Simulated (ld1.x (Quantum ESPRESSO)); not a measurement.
# Building the PAW potential for Ga (Z = 31) (revPBE, scalar-relativistic).

ld1.x (Quantum ESPRESSO) 7.5 input, shortened:

```
&input
   title='Ga', zed=31., rel=1, dft='REVPBE', iswitch=3,
   config='[Ar] 3d10 4s2 4p1'
 /
 &inputp
   pseudotype=3, lpaw=.true., tm=.true., lloc=-2, rcloc=1.20,
   nlcc=.true., new_core_ps=.true.,
   which_augfun='PSQ', rmatch_augfun_nc=.true.
 /
6
4S  1  0   2.00   0.00  1.55  1.90  0.0
4S  1  0   0.00   0.30  1.55  1.90  0.0
4P  2  1   1.00   0.00  1.80  2.10  0.0
4P  2  1   0.00   0.40  1.80  2.10  0.0
3D  3  2  10.00   0.00  1.15  1.35  0.0
3D  3  2   0.00  -0.05  1.15  1.35  0.0
 &test
   configts(1)='3d10 4s2 4p1'
 /
```

What the tests gave:

| Property | Result |
| --- | --- |
| Cutoffs needed | 70 Ry and 110 Ry (the cutoffs (Ry, on a coarse ladder) from which the occupation-weighted sum of valence levels, in a spherical-Bessel basis at the reference potential, stays within 10 and 1 mRy of its value at 400 Ry) |
| Ghost test | no extra level below or beside the all-electron valence levels (s, p, d, f tested) (spherical-Bessel basis up to 400 Ry, 20 bohr box) |
| Largest excitation error | -367 meV (all-electron minus pseudo) for 3d9 4s0 4p0, out of 7 test configurations |
| Lowest eigenvalue of the overlap operator | 0.38 (s channel) |
| Density cutoff estimated by the generator | 323 Ry |

Generation and tests took about 1.9 s on one core of a shared server CPU.
